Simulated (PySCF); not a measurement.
Species: C7H13OPS.
Geometry (GFN2-xTB, Å), atoms numbered from 1 in this order:
```xyz
23
C7H13OPS angstrom
C      2.570   -1.611    0.422
O      1.877   -0.432    0.758
C      0.765   -0.115    0.025
C      0.301    1.137   -0.028
C      0.933    2.312    0.644
C     -0.947    1.344   -0.840
P     -1.653   -0.355   -0.997
C     -2.538   -0.612    0.590
S     -2.644   -0.831   -2.591
C     -0.011   -1.166   -0.723
H      3.469   -1.608    1.036
H      1.990   -2.511    0.651
H      2.855   -1.626   -0.634
H      1.097    3.115   -0.075
H      1.883    2.021    1.082
H      0.287    2.697    1.433
H     -0.725    1.732   -1.840
H     -1.652    2.031   -0.364
H     -1.906   -0.339    1.433
H     -2.831   -1.659    0.658
H     -3.437    0.003    0.580
H      0.434   -1.399   -1.697
H     -0.121   -2.100   -0.167
```

NICS = −σ at a ghost point: NICS(0) at the centroid of the ring atoms, NICS(1) 1 Å to either side along the normal of their mean plane, zz for the tensor component along that normal. Level: GIAO PBE0/pcSseg-1 (PySCF, non-relativistic, gas phase) on the GFN2-xTB geometry, one conformer.

Ring bond lengths (Å), with Mayer bond orders in brackets: C3–C4 1.337 (1.71), C4–C6 1.503 (1.02), C6–P7 1.846 (0.88), P7–C10 1.852 (0.86), C10–C3 1.506 (1.04).

Question: Give the NICS values of each ring in ppm.

Answer: 
```json
{"ring": "C3–C4–C6–P7–C10", "type": "5-membered ring with P; formal bonds 1 double, 4 single", "NICS(0)": "-5.0", "NICS(1), two faces": "-5.1 / -2.1", "NICS(1)zz, two faces": "-2.6 / 1.3", "rms pucker (Å)": "0.14", "centre to ring atoms, mean (Å)": "1.35"}
```

Question: What can be read from them?

Answer: 
- C3–C4–C6–P7–C10: mean NICS(1)zz -0.7 ppm, near zero. C6, P7, C10 have four or more neighbours, so the value isn't read as a sign of a π ring current. The two faces differ by 3.9 ppm, so no symmetry operation interchanges them.

Question: List the ring angles and the Hirshfeld charges of the ring atoms.

Answer: 
- C3–C4–C6–P7–C10: C3 117.1° (+0.058 e), C4 116.0° (-0.028 e), C6 103.7° (-0.113 e), P7 92.9° (+0.353 e), C10 103.0° (-0.120 e); sum 532.7° against 540° for a flat convex ring.

Question: What are the shieldings of the ring atoms and their hydrogens in the same run (means over atoms taken as equivalent)?

Answer: 
```json
{"atoms": "C3", "environment": "vinylic carbon bearing oxygen", "σ isotropic (ppm)": "32.4"}
{"atoms": "C4", "environment": "fully substituted alkene carbon", "σ isotropic (ppm)": "71.8"}
{"atoms": "C6", "environment": "sp3 carbon bound to phosphorus", "σ isotropic (ppm)": "139.7"}
{"atoms": "P7", "environment": "phosphorus bonded to 3 C and S", "σ isotropic (ppm)": "281.3"}
{"atoms": "C10", "environment": "sp3 carbon bound to phosphorus", "σ isotropic (ppm)": "146.1"}
{"atoms": "H17", "environment": "methylene hydrogen", "σ isotropic (ppm)": "28.90"}
{"atoms": "H18", "environment": "methylene hydrogen", "σ isotropic (ppm)": "29.49"}
{"atoms": "H22", "environment": "methylene hydrogen", "σ isotropic (ppm)": "28.95"}
{"atoms": "H23", "environment": "methylene hydrogen", "σ isotropic (ppm)": "29.11"}
```

Cost: about 2.9 min of CPU time on one thread; the machine was shared, so the figure is rough. This is the whole shielding run at PBE0/pcSseg-1, SCF included.
